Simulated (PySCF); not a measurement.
The metal is changed in M(amd)2. Isolated molecules, 0 K electronic values unless said otherwise. One relaxed conformer stands for each flexible species; it need not be the lowest. Multiplicities are imposed; where one is given, others were not computed.

The spin population on the central atom (Mulliken) from two functionals at the same geometries (PBE-D3(BJ)/def2-SVP), both in PySCF: PBE-D3(BJ)/def2-TZVP and TPSSh-D3(BJ)/def2-TZVP. 

```json
[
 {"species": "M = Mn, multiplicity 2 ([Mn(formamidinato)2] (excited doublet))", "PBE-D3(BJ)/def2-TZVP": "1.11", "TPSSh-D3(BJ)/def2-TZVP": "1.06"},
 {"species": "M = Mn, multiplicity 4 ([Mn(formamidinato)2] (excited quartet))", "PBE-D3(BJ)/def2-TZVP": "3.11", "TPSSh-D3(BJ)/def2-TZVP": "3.14"},
 {"species": "M = Mn, multiplicity 6 ([Mn(formamidinato)2] (lower sextet))", "PBE-D3(BJ)/def2-TZVP": "4.86", "TPSSh-D3(BJ)/def2-TZVP": "4.92"},
 {"species": "M = Fe, multiplicity 3 ([Fe(formamidinato)2] (triplet; the order of the spin states depends on the level))", "PBE-D3(BJ)/def2-TZVP": "2.03", "TPSSh-D3(BJ)/def2-TZVP": "2.07"},
 {"species": "M = Fe, multiplicity 5", "PBE-D3(BJ)/def2-TZVP": "3.64", "TPSSh-D3(BJ)/def2-TZVP": "3.77"},
 {"species": "M = Co, multiplicity 2 ([Co(formamidinato)2] (doublet; the order of the spin states depends on the level))", "PBE-D3(BJ)/def2-TZVP": "0.92", "TPSSh-D3(BJ)/def2-TZVP": "0.99"},
 {"species": "M = Co, multiplicity 4 ([Co(formamidinato)2] (quartet; the order of the spin states depends on the level))", "PBE-D3(BJ)/def2-TZVP": "2.58", "TPSSh-D3(BJ)/def2-TZVP": "2.73"},
 {"species": "M = Ni, multiplicity 3", "PBE-D3(BJ)/def2-TZVP": "1.39", "TPSSh-D3(BJ)/def2-TZVP": "1.55"}
]
```

Over these rows, drawn at random from the members with no instability flagged (it was tested for open shells, ions and some series alone), PBE minus TPSSh-D3(BJ): mean -0.08, from -0.16 to +0.04.
